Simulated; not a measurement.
Q: Coulomb parameter of the 5f shell of neutral mendelevium in the model configuration [Rn] 5f12 6d1 7s2, as a second difference U = [E(n + 0.25) + E(n - 0.25) - 2 E(n)] / (0.25)^2 with all orbitals relaxed. "Bare": the charge of the atom changes with n. "Screened": the 6d shell takes up the change at fixed total charge, which measures U(5f,5f) + U(6d,6d) - 2 U(5f,6d). Method: scalar-relativistic Kohn-Sham, SCAN, spin-unpolarised, spherical densities, finite nucleus; meta-GGA in the generalised Kohn-Sham scheme; Fermi nuclear charge, rms radius 5.89 fm (estimated from 0.836 A^(1/3) + 0.57 fm); computed with a radial shooting solver on a logarithmic mesh with Libxc functionals. Estimate both.

A: U(bare) = 11.359 eV, U(screened by 6d) = 3.607 eV, against the Slater integral F0(5f,5f) = 23.786 eV with frozen orbitals. The step up makes a negative ion, whose loosely bound charge lowers the bare value.

Cost: 5 timed runs behind this needed 0.17 to 0.41 s of wall time each (median 0.17 s), on one thread of Arm Neoverse V2. The hosts were shared with other jobs.
